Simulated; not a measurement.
**Nudged elastic band run: H2Pt12C**

Input file:

```yaml
crystal:
  lattice:
    - [5.543717, 0.0, 0.0]
    - [2.771859, 4.801, 0.0]
    - [0.0, 0.0, 15.526426]
  atoms:
    - { symbol: Pt, position: [0.1666667, 0.1666667, 0.0644063] }
    - { symbol: Pt, position: [0.6666667, 0.1666667, 0.0644063] }
    - { symbol: Pt, position: [0.1666667, 0.6666667, 0.0644063] }
    - { symbol: Pt, position: [0.6666667, 0.6666667, 0.0644063] }
    - { symbol: Pt, position: [-0.16071947, 0.32978047, 0.20800012] }
    - { symbol: Pt, position: [0.34430754, 0.32779364, 0.20938168] }
    - { symbol: Pt, position: [-0.16076783, 0.83077389, 0.20800751] }
    - { symbol: Pt, position: [0.34443316, 0.82775071, 0.21138444] }
    - { symbol: Pt, position: [0.01985406, -0.01025415, 0.34962422] }
    - { symbol: Pt, position: [0.50800651, -0.00374826, 0.36079739] }
    - { symbol: Pt, position: [0.0023334, 0.49847973, 0.34899056] }
    - { symbol: Pt, position: [0.50788868, 0.49527431, 0.36076392] }
    - { symbol: C, position: [0.52881515, 0.23535957, 0.45491415] }
    - { symbol: H, position: [0.7249851, 0.13733383, 0.49223258] }
    - { symbol: H, position: [0.34231109, 0.32862623, 0.49654886] }
basis:
  ecutwfc: 420.0
kpoints:
  mp_grid: { grid: [4, 4, 1] }
hamiltonian:
  xc: lda
scf:
  occupations: { method: gaussian, width: 0.05 }
  lower_state_search: "off"
neb:
  images: 5
  f_tol: 0.05
  initial_path: idpp
  max_iterations: 46
  constraints: [{ sites: [0, 1, 2, 3] }]
  final_atoms:
    - { symbol: Pt, position: [0.16666666, 0.16666666, 0.06440632] }
    - { symbol: Pt, position: [0.66666668, 0.16666666, 0.06440632] }
    - { symbol: Pt, position: [0.16666663, 0.66666665, 0.06440632] }
    - { symbol: Pt, position: [0.66666664, 0.66666665, 0.06440632] }
    - { symbol: Pt, position: [-0.17346941, 0.33673554, 0.21055203] }
    - { symbol: Pt, position: [0.32509369, 0.3371179, 0.2086737] }
    - { symbol: Pt, position: [-0.17356536, 0.83679989, 0.21323365] }
    - { symbol: Pt, position: [0.32515227, 0.83781852, 0.20867002] }
    - { symbol: Pt, position: [-0.02434785, 0.0113803, 0.36261405] }
    - { symbol: Pt, position: [0.48664912, 0.00671703, 0.35785429] }
    - { symbol: Pt, position: [-0.02430953, 0.51303466, 0.36261748] }
    - { symbol: Pt, position: [0.48570024, 0.50717982, 0.35232644] }
    - { symbol: C, position: [0.15716979, 0.17146522, 0.43441352] }
    - { symbol: H, position: [1.16438309, -0.33215047, 0.41736103] }
    - { symbol: H, position: [0.1685221, 0.16576523, 0.50517624] }
  order_check: true
```

Command:

```bash
$ dft run input.yaml --threads 4 --pin off --max-ram 10240MiB --backend cpu --events-out ev --progress --plain --runs-dir out
```

Output, in part (warnings, iteration lines):

```
NEB end point (image 0): max|allowed force component| = 6.265e-3 eV/Å (the criterion of neb.relax_end_points is 1.000e-2)
NEB end point (image 6): max|allowed force component| = 4.664e-3 eV/Å (the criterion of neb.relax_end_points is 1.000e-2)
NEB iter   1: max|band force component| = 3.198e0 eV/Å  barrier→ = 2.9880 eV  barrier← = 3.6228 eV  Δτ_max = 0.2000 Å  (88 SCF iters)
NEB iter   2: max|band force component| = 2.501e0 eV/Å  barrier→ = 1.1792 eV  barrier← = 1.8141 eV  Δτ_max = 0.2000 Å  (61 SCF iters)
NEB iter   3: max|band force component| = 3.627e0 eV/Å  barrier→ = 0.7514 eV  barrier← = 1.3862 eV  Δτ_max = 0.1018 Å  (61 SCF iters)
NEB iter   4: max|band force component| = 9.481e-1 eV/Å  barrier→ = 0.2487 eV  barrier← = 0.8835 eV  Δτ_max = 0.2000 Å  (58 SCF iters)
NEB iter   5: max|band force component| = 5.771e-1 eV/Å  barrier→ = 0.1551 eV  barrier← = 0.7900 eV  Δτ_max = 0.2000 Å  (56 SCF iters)
NEB iter   6: max|band force component| = 4.621e-1 eV/Å  barrier→ = 0.1655 eV  barrier← = 0.8003 eV  CI = image 4  Δτ_max = 0.2000 Å  (56 SCF iters)
NEB iter   7: max|band force component| = 5.036e-1 eV/Å  barrier→ = 0.1396 eV  barrier← = 0.7744 eV  CI = image 4  Δτ_max = 0.2000 Å  (51 SCF iters)
NEB iter   8: max|band force component| = 5.198e-1 eV/Å  barrier→ = 0.0707 eV  barrier← = 0.7055 eV  CI = image 4  Δτ_max = 0.2000 Å  (50 SCF iters)
[... lines left out ...]
NEB iter  38: max|band force component| = 2.913e-1 eV/Å  barrier→ = 0.3976 eV  barrier← = 1.0324 eV  CI = image 1  Δτ_max = 0.2000 Å  (50 SCF iters)
Error: SIGTERM received: cancelled by the caller after 38 completed NEB iterations
```

The calculation hadn't finished when its time ran out. The band force fell under the threshold earlier too, but the program's further tests of the path sent the band on. The band didn't meet its force threshold, so its energies are provisional: the largest band force was still 0.29 eV/Å, and over the last iterations the top moved between 0.40 and 0.64 eV. Limits of this set-up: coarse k mesh, thin slab, slab without dipole correction.

Final band (atoms are numbered from 1 in the order of the input):

```tsv
image	path coordinate (Å)	energy (eV)	Pt12–C13 (Å)	C13–H14 (Å)	Pt9–C13 (Å)
0	0.00	0.00	2.01	1.11	2.87
1	1.20	0.40	1.93	1.62	2.65
2	2.36	-0.55	1.97	2.99	3.36
3	3.52	-0.39	2.04	3.11	3.14
4	4.68	-0.35	3.17	2.34	2.08
5	5.84	-0.54	3.42	2.67	2.00
6	7.00	-0.63	3.43	2.78	1.98
```

The run took 55 min on 4 threads of Intel(R) Xeon(R) Platinum 8259CL CPU @ 2.50GHz (Skylake/Cascade Lake), with other jobs on the host, peak memory 3.6 GiB.
